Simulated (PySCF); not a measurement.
C$_{2}$H$_{5}$N, charge +1, doublet, geometry from GFN2-xTB (a state made from the parent by changing its charge; the spin is typed, not shown lowest); PBE0/cc-pVDZ, IEF-PCM(water) run with PySCF.

Starting point, a job that works:

Input for PySCF:
```python
from pyscf import gto, scf, dft, solvent

mol = gto.M(
    atom='''
C     1.200169   -0.261691    0.052709
N    -0.072601    0.196709    0.076552
C    -1.276887    0.169284   -0.103938
H     1.826767    0.421133   -0.535204
H     1.590322   -0.320013    1.076536
H     1.287995   -1.267716   -0.399087
H    -1.828029   -0.670797   -0.550905
H    -1.908543    1.014873    0.180167
''',
    basis='cc-pvdz',
    charge=1,
    spin=1,
    verbose=4,
)

mf = dft.UKS(mol)
mf.xc = 'pbe0'
mf = mf.PCM()
mf.with_solvent.method = 'IEF-PCM'
mf.with_solvent.eps = 78.3553
mf.kernel()
```

It converges to -133.55628 Eh.

Edit:
```diff
 mf = mf.PCM()
-mf.with_solvent.method = 'IEF-PCM'
+mf.with_solvent.method = 'IEFPCM-SMD'
 mf.with_solvent.eps = 78.3553
```

Problem. What happens when this is run?

Solution. The model's name is misspelt. The program stops before any SCF cycle: `RuntimeError: Unknown implicit solvent model: IEFPCM-SMD`.

Edit:
```diff
 mf.with_solvent.method = 'IEF-PCM'
-mf.with_solvent.eps = 78.3553
+mf.with_solvent.eps = 1.78
 mf.kernel()
```

Problem. What does the program do after this edit?

Solution. The optical dielectric constant of water was typed for the static one. The run ends without an error, but with the wrong result: -133.49998 Eh against -133.55628 Eh for the correct input (35.33 kcal/mol).
